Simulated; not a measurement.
Question: These are the eigenvalues of the occupied orbitals of an atom or ion with whole-number occupations (eV). Calculated with a radial shooting solver on a logarithmic mesh with Libxc functionals: Dirac Kohn-Sham, PBE, spin-unpolarised, spherical densities, finite nucleus; Fermi nuclear charge, rms radius of each element as measured or else 0.836 A^(1/3) + 0.57 fm.

1s1/2: -157129.3
2s1/2: -30833.14
2p1/2: -29923.80
2p3/2: -22732.21
3s1/2: -8082.242
3p1/2: -7650.692
3p3/2: -5941.656
3d3/2: -5264.668
3d5/2: -4947.193
4s1/2: -2207.734
4p1/2: -2002.896
4p3/2: -1530.879
4d3/2: -1209.311
4d5/2: -1127.635
4f5/2: -704.0307
4f7/2: -680.8239
5s1/2: -528.6116
5p1/2: -441.5256
5p3/2: -315.1000
5d3/2: -187.9382
5d5/2: -169.4752
6s1/2: -84.9531
6p1/2: -57.8057
6p3/2: -37.2784
5f5/2: -27.1956
5f7/2: -24.2093
7s1/2: -12.4637
6d3/2: -10.0813
6d5/2: -8.9717

Which element is it, and in what charge state? The configuration may be excited. Open shells, if any, are shared by 2j + 1.

Answer: Z = 104, rutherfordium, charge +1: Rf+ in [Rn] 5f14 6d1 7s2. The list shows which subshells hold electrons but not how many an open one holds; the 1s level, -5774.4 hartree, gives Z - s = 107.5 by -(Z - s)^2/2, which with screening and relativity narrows Z to a few neighbours, and the depths of the outer levels then fix element, charge and occupations together.

Cost: the calculation behind this took 0.22 s (wall time) on one thread of Arm Neoverse V2. The host was shared with other jobs, which can slow a run.
